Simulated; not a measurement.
System: SiS, charge 0, singlet. SiS (sulfanylidenesilicon, SMILES [Si]=S).
B3LYP-D3(BJ)/def2-TZVP minimum from the program:
```
Si
S 1 1.9380
```
Charge 0, spin multiplicity 1.

Total energies in cc-pV(T+d)Z, 10 correlated electrons, 10 frozen orbitals. UHF or UKS for unpaired electrons; spin-orbit terms are left out. Correlated methods leave the cores frozen. No relativity. The T1 diagnostic of SSi ([Si]=S, singlet) reaches 0.025 in the sets run.

```tsv
method	program	energy (Eh)	minus CCSDT(Q) (mEh)
HF	unnamed code	-686.50903	302.41
MP2	unnamed code	-686.76903	42.41
CCSD	unnamed code	-686.79107	20.37
CCSD(T)	unnamed code	-686.80897	2.47
CCSDT(Q)	unnamed code	-686.81144	0.00
```

Rough core times of the program's runs on a shared machine: CCSD(T) under 20 s, CCSDT(Q) 80 s.
